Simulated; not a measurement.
`[CH3][Ga]([SiH3])[SH]` + H–F → `[CH3][Ga]([F])[SH]` + SiH₄  (cleavage of the Ga–Si bond)

Isolated molecules relaxed with PBE0-D4/def2-TZVP; ΔE leaves out vibrations. CCSD(T)/CBS is the MP2 limit (def2-TZVPP, def2-QZVPP) plus CCSD(T) − MP2 in def2-TZVPP, frozen cores. This one scheme is used for every species. Functionals use def2-TZVPP. B3LYP here is the variant with VWN-RPA as its local correlation; programs differ in this. For Ga outer-core shells are correlated without core-valence functions, which leaves a few kJ/mol of doubt a bond. Scalar relativity is left out up to krypton. Each species was taken in one conformer, which may not be the lowest.

| level | ΔE (kcal/mol) | difference from CCSD(T)/CBS |
| --- | --- | --- |
| PBE-D4 | -15.1 | 1.9 |
| r2SCAN-D4 | -18.9 | -1.9 |
| PBE0-D4 | -15.2 | 1.8 |
| B3LYP-D4 | -18.8 | -1.8 |
| ωB97X-V | -20.2 | -3.2 |
| ωB97M-V | -19.4 | -2.4 |
| B2PLYP | -20.8 | -3.8 |
| PBE | -16.4 | 0.6 |
| r2SCAN | -19.3 | -2.3 |
| PBE0 | -16.4 | 0.6 |
| B3LYP | -21.0 | -4.0 |
| HF/def2-TZVPP | -25.3 | -8.3 |
| MP2/def2-TZVPP | -18.8 | -1.8 |
| SCS-MP2/def2-TZVPP | -20.8 | -3.8 |
| CCSD/def2-TZVPP | -19.0 | -2.0 |
| CCSD(T)/def2-TZVPP | -18.3 | -1.3 |
| HF/def2-QZVPP | -25.9 | -8.9 |
| MP2/def2-QZVPP | -18.3 | -1.3 |
| SCS-MP2/def2-QZVPP | -20.4 | -3.4 |
| HF/CBS(def2) | -25.9 | -8.9 |
| MP2/CBS(def2) | -17.6 | -0.6 |
| CCSD/CBS(def2) | -17.7 | -0.7 |
| CCSD(T)/CBS | -17.0 | 0 |

Largest T1 diagnostic among the species: 0.013.

The D4 term adds +2.1 kcal/mol with B3LYP and +1.2 kcal/mol with PBE0; it sums over pairs of atoms, weighted by their polarisabilities, and B3LYP, whose exchange is more repulsive, gets the larger term. In def2-TZVPP, CCSD(T) changes the Hartree–Fock value by +7.0 kcal/mol (the triples alone add +0.7 kcal/mol) and MP2 changes it by +6.5 kcal/mol.

CCSD(T)/CBS has its own doubt, a few kJ/mol and more with outer-core shells, so smaller differences from it don't rank the levels.

Wall times of runs on species here (2 to 11 atoms): PBE-D4/def2-TZVPP single point (4 runs), 0.2 to 2.8 s each on 2 to 4 threads; r2SCAN-D4/def2-TZVPP single point (4 runs), 0.5 to 4.7 s each on 2 to 4 threads; CCSD(T)/def2-QZVPP single point (2 runs), 0.75 to 12 s each on 2 threads; CCSD(T)/def2-TZVPP single point (4 runs), 0.25 s to 2.3 min each on 2 to 4 threads. They ran on Arm Neoverse V1 or Arm Neoverse V2 (where recorded). Some hosts were shared, so the times are rough. The program was a development build.
